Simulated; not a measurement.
Basis sets compared for Cd(CN)2 (CdC2N2). The state is a singlet with charge 0. Geometry r2SCAN-D4/def2-SVP. The program on 4 threads of Arm Neoverse V2 on a shared host; times are rough, and most runs start from earlier orbitals.

```xyz
5

Cd   -0.0038    0.0008    0.0059
C     1.4593    1.1932    0.7825
N     2.2992    1.8738    1.2208
C    -1.4628   -1.1927   -0.7769
N    -2.2920   -1.8751   -1.2323
```

In the def2 sets Cd takes a core potential; there is no spin–orbit coupling.

Binding counts from free atoms (Cd singlet, C triplet, N quartet) in the same basis, without a counterpoise term.

```csv
level,functions,energy (Eh),HOMO (eV),LUMO (eV),binding per atom (eV),wall time
PBE-D4/def2-SVP,87,-353.0535,-8.29,-2.83,4.74,0.6 s
PBE0-D4/def2-SVP,87,-353.0389,-9.90,-2.09,4.49,0.85 s
```

Q: Estimate the rows for PBE-D4/def2-TZVP, PBE0-D4/def2-TZVP.

A: 
```
            level  functions  energy (Eh)  HOMO (eV)  LUMO (eV)  binding per atom (eV)  wall time
 PBE-D4/def2-TZVP        164    -353.3105      -8.52      -3.04                   4.71        1 s
PBE0-D4/def2-TZVP        164    -353.2931      -9.98      -2.27                   4.46      1.2 s
```
